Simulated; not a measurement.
input.yaml

```yaml
crystal:
  periodic: [false, false, false]
  atoms:
    - { symbol: Si, position_ang: [-0.530747, 0.779294, 0.0172] }
    - { symbol: O, position_ang: [-1.25117, 0.69202, 1.473857] }
    - { symbol: Si, position_ang: [-1.803798, 0.1723, 2.914302] }
    - { symbol: H, position_ang: [-2.407861, -1.166553, 2.774675] }
    - { symbol: H, position_ang: [-0.698734, 0.097829, 3.888296] }
    - { symbol: H, position_ang: [-2.823974, 1.110468, 3.413191] }
    - { symbol: H, position_ang: [0.903412, 1.079958, 0.177782] }
    - { symbol: H, position_ang: [-1.160929, 1.845225, -0.779082] }
    - { symbol: H, position_ang: [-0.670231, -0.502518, -0.700493] }
    - { symbol: Si, position_ang: [2.14843, -3.252182, 1.148685] }
    - { symbol: H, position_ang: [1.306492, -4.395828, 0.750269] }
    - { symbol: H, position_ang: [2.793183, -2.673946, -0.045208] }
    - { symbol: H, position_ang: [3.182399, -3.707617, 2.096956] }
    - { symbol: H, position_ang: [1.307628, -2.22665, 1.797069] }
basis:
  gaussian: { orbitals: "6-31G*" }
hamiltonian:
  xc: hf
neb:
  order_check: false
  images: 5
  f_tol: 0.05
  max_iterations: 60
  final_atoms:
    - { symbol: Si, position_ang: [0.55073056, -0.35243236, -0.6963482] }
    - { symbol: O, position_ang: [-0.1848931, -0.2904202, 2.63864013] }
    - { symbol: Si, position_ang: [-1.64046299, -0.31801419, 3.42285058] }
    - { symbol: H, position_ang: [-2.62409216, -0.84435858, 2.46907368] }
    - { symbol: H, position_ang: [-1.57520056, -1.18484822, 4.61595726] }
    - { symbol: H, position_ang: [-2.03596837, 1.03402334, 3.86268079] }
    - { symbol: H, position_ang: [1.23767841, 0.86684738, -0.22027904] }
    - { symbol: H, position_ang: [-0.90393525, -0.19428368, -0.50240412] }
    - { symbol: H, position_ang: [0.80156722, -0.4698059, -2.15144402] }
    - { symbol: Si, position_ang: [1.37338386, -2.26225916, 0.41296149] }
    - { symbol: H, position_ang: [0.27272001, -3.12768774, 0.88420279] }
    - { symbol: H, position_ang: [2.21556455, -3.06259264, -0.50580597] }
    - { symbol: H, position_ang: [2.21652984, -1.88795969, 1.56890452] }
    - { symbol: H, position_ang: [0.59047798, -0.05440836, 3.12850913] }
  initial_path:
    images:
      - { positions_ang: [[-0.530747, 0.779294, 0.0172], [-1.25117, 0.69202, 1.473857], [-1.803798, 0.1723, 2.914302], [-2.407861, -1.166553, 2.774675], [-0.698734, 0.097829, 3.888296], [-2.823974, 1.110468, 3.413191], [0.903412, 1.079958, 0.177782], [-1.160929, 1.845225, -0.779082], [-0.670231, -0.502518, -0.700493], [2.14843, -3.252182, 1.148685], [1.306492, -4.395828, 0.750269], [2.793183, -2.673946, -0.045208], [3.182399, -3.707617, 2.096956], [1.307628, -2.22665, 1.797069]] }
      - { positions_ang: [[-0.34707168, 0.51336089, 0.00751279], [-0.83573035, 0.4644374, 1.65516891], [-1.64687454, -0.01148645, 2.93301025], [-2.35564158, -1.18416973, 2.58552642], [-0.76131672, -0.30186782, 3.97824371], [-2.5550914, 1.02216948, 3.40044974], [1.06993495, 0.70979101, -0.04176528], [-0.99278008, 1.61975358, -0.6936457], [-0.6688891, -0.73959465, -0.63042407], [1.87144687, -2.83807945, 1.04118614], [1.03614656, -4.00082623, 0.73692125], [2.70547418, -2.50666476, -0.02034417], [2.68144219, -3.07239658, 2.13972516], [1.09305072, -1.82262668, 1.83593385]] }
      - { positions_ang: [[-0.16339635, 0.24742779, -0.00217442], [-0.4202907, 0.23685479, 1.83648083], [-1.48995109, -0.1952729, 2.95171849], [-2.30342216, -1.20178647, 2.39637784], [-0.82389945, -0.70156463, 4.06819143], [-2.2862088, 0.93387096, 3.38770847], [1.23645789, 0.33962402, -0.26131257], [-0.82463116, 1.39428215, -0.60820941], [-0.6675472, -0.9766713, -0.56035513], [1.59446373, -2.42397689, 0.93368729], [0.76580111, -3.60582447, 0.7235735], [2.61776535, -2.33938353, 0.00451966], [2.18048538, -2.43717616, 2.18249433], [0.87847344, -1.41860335, 1.87479869]] }
      - { positions_ang: [[0.02027897, -0.01850532, -0.01186163], [-0.00485106, 0.00927219, 2.01779274], [-1.33302763, -0.37905935, 2.97042674], [-2.25120273, -1.2194032, 2.20722926], [-0.88648217, -1.10126145, 4.15813914], [-2.01732619, 0.84557244, 3.37496721], [1.40298084, -0.03054297, -0.48085985], [-0.65648224, 1.16881073, -0.52277311], [-0.66620531, -1.21374796, -0.4902862], [1.3174806, -2.00987434, 0.82618843], [0.49545567, -3.2108227, 0.71022575], [2.53005653, -2.17210229, 0.02938349], [1.67952857, -1.80195575, 2.22526349], [0.66389615, -1.01458003, 1.91366354]] }
      - { positions_ang: [[0.19709617, -0.12981434, -0.24002382], [-0.06486507, -0.09062528, 2.22474187], [-1.43550609, -0.35871097, 3.12123469], [-2.37549921, -1.09438832, 2.29451073], [-1.11605497, -1.12912371, 4.31074518], [-2.02354025, 0.9083894, 3.5375384], [1.34788003, 0.26858715, -0.39399958], [-0.73896658, 0.71444593, -0.51598345], [-0.1769478, -0.96576727, -1.04400547], [1.33611502, -2.09400261, 0.68844612], [0.42121045, -3.18311105, 0.7682181], [2.42522587, -2.4689324, -0.149013], [1.85852899, -1.83062373, 2.00647717], [0.63942343, -0.6945228, 2.31861207]] }
      - { positions_ang: [[0.37391336, -0.24112335, -0.46818601], [-0.12487909, -0.19052274, 2.431691], [-1.53798454, -0.33836258, 3.27204263], [-2.49979568, -0.96937345, 2.38179221], [-1.34562776, -1.15698596, 4.46335122], [-2.02975431, 0.97120637, 3.7001096], [1.29277922, 0.56771726, -0.30713931], [-0.82145092, 0.26008112, -0.50919378], [0.31230971, -0.71778658, -1.59772475], [1.35474944, -2.17813089, 0.5507038], [0.34696523, -3.15539939, 0.82621044], [2.32039521, -2.76576252, -0.32740949], [2.03752941, -1.85929171, 1.78769084], [0.6149507, -0.37446558, 2.7235606]] }
      - { positions_ang: [[0.55073056, -0.35243236, -0.6963482], [-0.1848931, -0.2904202, 2.63864013], [-1.64046299, -0.31801419, 3.42285058], [-2.62409216, -0.84435858, 2.46907368], [-1.57520056, -1.18484822, 4.61595726], [-2.03596837, 1.03402334, 3.86268079], [1.23767841, 0.86684738, -0.22027904], [-0.90393525, -0.19428368, -0.50240412], [0.80156722, -0.4698059, -2.15144402], [1.37338386, -2.26225916, 0.41296149], [0.27272001, -3.12768774, 0.88420279], [2.21556455, -3.06259264, -0.50580597], [2.21652984, -1.88795969, 1.56890452], [0.59047798, -0.05440836, 3.12850913]] }
```

Command:

```bash
$ dft run input.yaml --threads 1 --pin off --max-ram 2048MiB --backend cpu --events-out ev --progress --plain --runs-dir out
```

Hardware: 1 thread of Arm Neoverse V1, with other jobs on the host.

Roughly how long does this run take, and how much memory?

6 min, with a peak of 0.2 GiB, for 29 band iterations.
